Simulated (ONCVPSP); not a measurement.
## Logarithmic derivatives: Ni, ONCV

- Element: Ni (Z = 28)
- Generator: ONCVPSP 4.0.1
- Type: optimised norm-conserving Vanderbilt (ONCV)
- Functional: PBE
- Relativity: fully relativistic
- Frozen core: [Ne] 3s2
- Valence charge: 16
- Reference configuration: 3p6 3d8 4s1.75 4p0.25
- Partial waves: 4s: rc 1.75 bohr, ncon 4, nbas 7, qcut 4.2 1/bohr, 2 projectors, debl 1.7 Ha; 3p+4p: rc 1.50 bohr, ncon 4, nbas 7, qcut 8.7 1/bohr, 2 projectors; 3d: rc 1.05 bohr, ncon 3, nbas 7, qcut 15.8 1/bohr, local
- Local potential: the d channel
- Core correction: Teter function, fcfact 4.75, rcfact 1.2

Open shells are filled in proportion to 2j + 1.

The phase is arctan(r·R′/R) of the radial function R(r), unwrapped; energies in Ha, scanned from -4 to 5 Ha. A pole is an energy at which the radial function vanishes at the test radius. The pseudo phase is shifted by a multiple of π to meet the all-electron one at the reference energy, and phase errors are pseudo minus all-electron; the curves can meet again beyond the range given. Levels narrower than the energy grid can be missing from the lists of poles.

```json
{"channel": "s", "radius (bohr)": "1.78", "reference energy (Ha)": "-0.22", "poles, all-electron": "3.14", "poles, pseudo": "-3.29, 3.14", "unbroken range about the reference energy with phases within 0.05 rad": "above -3.0", "phase error 1 Ha above the reference energy (rad)": "+0.000"}
{"channel": "p3/2", "radius (bohr)": "1.52", "reference energy (Ha)": "-0.05", "poles, all-electron": "-2.35", "poles, pseudo": "-2.35", "unbroken range about the reference energy with phases within 0.05 rad": "the whole range", "phase error 1 Ha above the reference energy (rad)": "+0.001"}
{"channel": "p1/2", "radius (bohr)": "1.52", "reference energy (Ha)": "-0.06", "poles, all-electron": "-2.45", "poles, pseudo": "-2.45", "unbroken range about the reference energy with phases within 0.05 rad": "the whole range", "phase error 1 Ha above the reference energy (rad)": "+0.001"}
{"channel": "d5/2", "radius (bohr)": "1.06", "reference energy (Ha)": "-0.34", "poles, all-electron": "1.57", "poles, pseudo": "1.69", "unbroken range about the reference energy with phases within 0.05 rad": "below 3.2", "phase error 1 Ha above the reference energy (rad)": "+0.005"}
{"channel": "d3/2", "radius (bohr)": "1.06", "reference energy (Ha)": "-0.35", "poles, all-electron": "1.55", "poles, pseudo": "1.69", "unbroken range about the reference energy with phases within 0.05 rad": "below 3.1", "phase error 1 Ha above the reference energy (rad)": "+0.009"}
```

Note: ghosts flagged at negative energy: s at -90.4 eV; GHOST(+) flagged for s at 232.1 eV. A true bound ghost makes a file unfit for plane-wave use.

Phases in the s channel:

```json
{"E (Ha)": "-3.98", "all-electron": "1.464", "pseudo": "4.396"}
{"E (Ha)": "-3.50", "all-electron": "1.320", "pseudo": "4.197"}
{"E (Ha)": "-3.02", "all-electron": "1.266", "pseudo": "1.317"}
{"E (Ha)": "-2.54", "all-electron": "1.210", "pseudo": "1.224"}
{"E (Ha)": "-2.06", "all-electron": "1.135", "pseudo": "1.141"}
{"E (Ha)": "-1.58", "all-electron": "1.018", "pseudo": "1.021"}
{"E (Ha)": "-1.10", "all-electron": "0.811", "pseudo": "0.812"}
{"E (Ha)": "-0.62", "all-electron": "0.386", "pseudo": "0.386"}
{"E (Ha)": "-0.14", "all-electron": "-0.338", "pseudo": "-0.338"}
{"E (Ha)": "0.34", "all-electron": "-0.907", "pseudo": "-0.907"}
{"E (Ha)": "0.82", "all-electron": "-1.187", "pseudo": "-1.187"}
{"E (Ha)": "1.30", "all-electron": "-1.335", "pseudo": "-1.335"}
{"E (Ha)": "1.78", "all-electron": "-1.425", "pseudo": "-1.425"}
{"E (Ha)": "2.26", "all-electron": "-1.488", "pseudo": "-1.488"}
{"E (Ha)": "2.74", "all-electron": "-1.537", "pseudo": "-1.536"}
{"E (Ha)": "3.22", "all-electron": "-1.578", "pseudo": "-1.577"}
{"E (Ha)": "3.70", "all-electron": "-1.616", "pseudo": "-1.614"}
{"E (Ha)": "4.18", "all-electron": "-1.654", "pseudo": "-1.652"}
{"E (Ha)": "4.66", "all-electron": "-1.698", "pseudo": "-1.693"}
```

Time and hardware: the ONCVPSP run behind this took 5 s of wall time on one thread (processor not recorded).
